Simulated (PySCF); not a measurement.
Al2Cl4H2, neutral, multiplicity 1. Atoms are numbered in the order given.

```xyz
8

Al     0.0000     0.0000     1.2821
Al     0.0000     0.0000    -1.2821
H     -1.1563     0.0000     0.0000
Cl     0.0000     1.8493     2.2559
Cl     0.0000    -1.8493     2.2559
H      1.1563     0.0000     0.0000
Cl     0.0000     1.8493    -2.2559
Cl     0.0000    -1.8493    -2.2559
```
Charge 0, spin multiplicity 1.

Coordinates come from a B3LYP-D3(BJ)/def2-SVP optimisation. The isomer is the one that the SMILES or the coordinates give; other isomers of the formula were not compared.

The numbers are results of B3LYP-D3(BJ)/def2-SVP (PySCF 2.14.0), not measurements.

Frequencies are harmonic and unscaled.

Question: Estimate the vibrational spectrum. (Estimate from the structure and the level; the computed values follow.)

Answer: 
| mode | ν (cm⁻¹) | IR (km/mol) | moving atoms (share of kinetic energy) |
|---|---|---|---|
| 1 | 43 | 1.3 | Cl 94 % |
| 2 | 52 | 0.0 | Cl 100 % |
| 3 | 102 | 0.0 | Cl 99 % |
| 4 | 118 | 0.0 | Cl 75 %, Al 25 % |
| 5 | 150 | 32.0 | Cl 66 %, Al 33 % |
| 6 | 160 | 27.2 | Al 68 %, Cl 28 % |
| 7 | 166 | 0.0 | Al 89 %, Cl 11 % |
| 8 | 291 | 0.0 | Cl 76 %, Al 24 % |
| 9 | 459 | 128.5 | Cl 62 %, Al 37 % |
| 10 | 565 | 0.0 | Al 75 %, Cl 25 % |
| 11 | 626 | 160.1 | Al 60 %, Cl 34 % |
| 12 | 629 | 0.0 | Al 68 %, Cl 32 % |
| 13 | 664 | 0.0 | H 99 % |
| 14 | 880 | 348.5 | H 92 % |
| 15 | 1342 | 0.0 | H 99 % |
| 16 | 1366 | 246.5 | H 95 % |
| 17 | 1513 | 1323.0 | H 97 % |
| 18 | 1592 | 0.0 | H 99 % |
